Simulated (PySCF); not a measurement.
The aim was a calculation of HfO$_{2}$, singlet, at a GFN2-xTB geometry (such geometries of metal compounds can be far from the true shape) (core potentials on Hf) with PySCF with M062X/def2-SVP, TDA.

PySCF was given this input:
```python
from pyscf import gto, scf, dft, tdscf

mol = gto.Mole()
mol.atom = '''
    Hf    0.111724   -0.089522    0.109087
    O     0.619185    0.660970   -1.428130
    O    -1.624701    0.144727    0.446346
'''
mol.basis = 'def2-svp'
mol.ecp = {'Hf': 'def2-svp'}
mol.charge = 0
mol.spin = 0
mol.verbose = 3
mol.build()

mf = dft.RKS(mol)
mf.xc = 'm062x'
mf.kernel()
td = mf.TDA()
td.nstates = 5
td.max_cycle = 1
td.kernel()
td.analyze(verbose=3)
```

Output, abridged:

```
converged SCF energy = -198.185274784497
TD-SCF states [0, 1, 2, 3, 4] not converged.
Excitation energies (eV)
[2.43461934 3.31432127 3.32993307 3.8753917  4.29696513]

** Singlet excitation energies and oscillator strengths **
Excited State   1:      2.43462 eV    509.25 nm  f=0.0085
Excited State   2:      3.31432 eV    374.09 nm  f=0.0134
Excited State   3:      3.32993 eV    372.33 nm  f=0.0310
Excited State   4:      3.87539 eV    319.93 nm  f=0.0000
Excited State   5:      4.29697 eV    288.54 nm  f=0.0000
```

Question: Why isn't this the intended calculation, and what should change?

Answer: td.max_cycle is too small. The run doesn't converge: `TD-SCF states [0, 1, 2, 3, 4] not converged.`. Mend: leave the default.
```diff
 td.nstates = 5
-td.max_cycle = 1
 td.kernel()
```
In the mended run the excited states converge, to 2.23, 3.00, 3.14, 3.69 and 3.80 eV; the ground-state SCF energy, -198.18527 Eh, is the same in both runs.
